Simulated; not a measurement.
Coulomb parameter of the 6d shell of the seaborgium ion Sg+ in the model configuration [Rn] 5f14 6d4 7s1, as a second difference U = [E(n + 0.5) + E(n - 0.5) - 2 E(n)] / (0.5)^2 with all orbitals relaxed. "Bare": the charge of the atom changes with n. "Screened": the 7s shell takes up the change at fixed total charge, which measures U(6d,6d) + U(7s,7s) - 2 U(6d,7s). Calculated with a radial shooting solver on a logarithmic mesh with Libxc functionals: scalar-relativistic Kohn-Sham, PBE, spin-unpolarised, spherical densities, finite nucleus; Fermi nuclear charge, rms radius 5.97 fm (estimated from 0.836 A^(1/3) + 0.57 fm).

[
 {"case": "start", "configuration": "[Rn] 5f14 6d4 7s1", "E - E(n) (eV)": "0.000"},
 {"case": "bare +0.5", "configuration": "[Rn] 5f14 6d4.5 7s1", "E - E(n) (eV)": "-4.403"},
 {"case": "bare -0.5", "configuration": "[Rn] 5f14 6d3.5 7s1", "E - E(n) (eV)": "6.547"},
 {"case": "screened +0.5", "configuration": "[Rn] 5f14 6d4.5 7s0.5", "E - E(n) (eV)": "1.371"},
 {"case": "screened -0.5", "configuration": "[Rn] 5f14 6d3.5 7s1.5", "E - E(n) (eV)": "-1.294"}
]

U(bare) = 8.578 eV, U(screened by 7s) = 0.307 eV, against the Slater integral F0(6d,6d) = 11.177 eV with frozen orbitals.

Run times: 5 timed runs behind this took 0.15 to 0.17 s of wall time each (median 0.15 s), on one thread (processor not recorded).
